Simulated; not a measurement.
Initial-state core-level shifts of neutral curium when its valence configuration changes from [Rn] 5f7 6d1 7s2. Method: Dirac Kohn-Sham, BLYP, spin-unpolarised, spherical densities, point nucleus; open shells fill j = l - 1/2 first; computed with a radial shooting solver on a logarithmic mesh with Libxc functionals. Shifts are changes of the shell-averaged eigenvalues in eV (positive: less bound).

valence                  1s      2s       4p      6p
5f7 7s2 7p1          -2.237  -2.288   -2.260  -2.224
5f8 6d1 7s1          +4.578  +4.844   +5.105  +2.947
5f8 6d1 7s0.5 7p0.5  +4.075  +4.349   +4.613  +2.434
5f6 6d1 7s2 7p1      -6.901  -7.239   -7.540  -4.617
5f6 7s2 7p2          -9.428  -9.846  -10.107  -6.983
5f7 6d1 7p2          -2.126  -2.106   -2.105  -2.089
5f7 6d1 7s0.5 7p1.5  -1.628  -1.613   -1.612  -1.602
5f7.5 6d0.5 7s2      +2.129  +2.250   +2.396  +1.197

Timing: 9 timed runs behind this needed 0.21 to 0.3 s of wall time each (median 0.23 s), on one thread (processor not recorded).
